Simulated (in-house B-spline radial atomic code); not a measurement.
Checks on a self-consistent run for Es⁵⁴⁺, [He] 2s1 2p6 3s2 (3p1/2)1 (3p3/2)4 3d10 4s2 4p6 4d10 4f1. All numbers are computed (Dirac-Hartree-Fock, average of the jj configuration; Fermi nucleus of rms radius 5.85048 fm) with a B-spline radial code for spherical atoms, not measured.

```csv
orbital,q,ε (Eh),<1/r>,<r²>,small-component weight
1s1/2,2,-5252.06936,140.56,0.000211392,0.15148
2s1/2,1,-1110.93615,36.2776,0.00306647,0.036416
2p1/2,2,-1077.01408,36.2972,0.00206536,0.036664
2p3/2,4,-870.99118,24.934,0.00319926,0.030097
3s1/2,2,-365.63082,13.3581,0.0192913,0.013115
3p1/2,1,-352.18426,13.2006,0.01722,0.012956
3p3/2,4,-301.23841,10.2005,0.0226321,0.011127
3d3/2,4,-278.80926,10.0861,0.0166413,0.010972
3d5/2,6,-269.35822,9.5196,0.0180707,0.010518
4s1/2,2,-162.64232,6.1108,0.079264,0.0055302
4p1/2,2,-155.74304,6.04981,0.076843,0.0054896
4p3/2,4,-139.69564,4.99697,0.0944793,0.004823
4d3/2,4,-129.00164,4.86227,0.0874549,0.0046254
4d5/2,6,-125.86208,4.66075,0.0923981,0.0044677
4f5/2,0.42857,-113.91598,4.5072,0.073754,0.0042038
4f7/2,0.57143,-112.99100,4.43582,0.0755783,0.0041482
```

Electron-electron repulsion V_ee = 5787.9499 hartree.

Question: What total energy follows from the eigenvalues?

Answer: The eigenvalues count the repulsion twice, so E = Σqε - V_ee = -24852.973 - 5787.950 = -30640.923 hartree; the run printed -30640.923.

Question: Does the Dirac virial theorem hold?

Answer: For a point nucleus E = -2c²Σq·w, with w the small-component weight. Here Σq·w = 0.81459 and c = 137.0360, so the ratio E/(-2c²Σq·w) is 1.001529; the finite nucleus accounts for the departure from 1.

Question: What diamagnetic shielding (Lamb formula) and susceptibility (Langevin formula) do the radii give?

Answer: σ = (α²/3)Σq<1/r> = 764.098/(3·137.036²) = 13563 ppm, and χ = -0.79199×10⁻⁶·Σq<r²> = -1.593×10⁻⁶ cm³/mol with Σq<r²> = 2.0109 bohr². Both are non-relativistic formulas without the paramagnetism of open shells; for so heavy an element the full relativistic shielding is larger by tens of per cent and can be twice as large.

The run behind this needed 0.57 s of wall time on one thread (processor not recorded).
